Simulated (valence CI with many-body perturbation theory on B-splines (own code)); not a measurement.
## Questions on Ac XXV

Calculated by valence CI with perturbative core correlation (CI+MBPT): five valence electrons over a frozen Dirac-Fock core [Kr] 4d10 4f14, a basis of 11 s, 11 p, 10 d, 8 f, 5 g, 2 h functions for each j, with the one-electron correlation potential Σ1 (screened to all orders), the two-electron term Σ2, the three-electron term Σ3, Breit, model QED; selected single and double excitations, second order for the rest, scaled by the run's own slope (own B-spline code, finite nucleus).

No measured spectrum was set against this ion. As an estimate, levels hold to about 250 cm⁻¹ or 0.2 % of their energy and the worst to 1 %, as in measured heavy ions of charge 2 to 7; those with d or f electrons hold less well. The list stops below the first excitations out of the core.

Levels are named by their leading jj configuration (3d3/2^4 stands for four electrons in 3d with j = 3/2), which in mixed levels can hold well under half, so a name can repeat and another be missing.

Rates and lifetimes use the calculated energies. Strong lines usually hold to 10 to 20 %, long lifetimes can be off by a factor of two.

(1) What is the ground level?

(2) What is the ionisation energy?

(3) Name the longest-lived excited levels whose lifetime is computed, and their main decay.

(4) Where does the other parity begin?

(5) Among levels below 120.20 eV, which E1 lines absorb most strongly from the ground level?

(6) How well does LS coupling describe the low levels?

Answers

(1) (5s^2 5p1/2^2 5p3/2) J=3/2, composition 47 % 5s2.5p3 2P° + 26 % 5s2.5p3 4S° + 26 % 5s2.5p3 2D°, g = 1.367.

(2) 682.84 eV; NIST lists 710 ± 40 eV (theoretical).

(3) (5s^2 5p1/2 5p3/2^2) J=5/2 at 53.27 eV lives 2.94 μs, mostly by M1 to (5s^2 5p1/2^2 5p3/2) J=3/2; (5s^2 5p1/2 5p3/2^2) J=1/2 at 57.18 eV lives 1.09 μs, mostly by M1 to (5s^2 5p1/2^2 5p3/2) J=3/2; (5s^2 5p1/2 5p3/2^2) J=3/2 at 50.19 eV lives 790 ns, mostly by M1 to (5s^2 5p1/2^2 5p3/2) J=3/2.

(4) At (5s^2 5p1/2^2 5d3/2) J=3/2, 93.87 eV.

(5) to (5s 5p1/2^2 5p3/2^2) J=5/2 at 11.02 nm, f = 0.490; to (5s 5p1/2^2 5p3/2^2) J=3/2 at 10.36 nm, f = 0.439; to (5s^2 5p1/2^2 5d5/2) J=5/2 at 11.83 nm, f = 0.158.

(6) Among the lowest 10 levels the leading LS term, summed over configurations, holds 58 % on average. For single configurations the figures are 56 % in LS and 90 % in jj coupling. Terms mix most in the J = 5/2 level at 104.83 eV, where the leading one holds 36 %.

Timing: the run behind this took 2 min of wall time on one thread of Arm Neoverse V1. The host was shared with other jobs, which can slow a run.
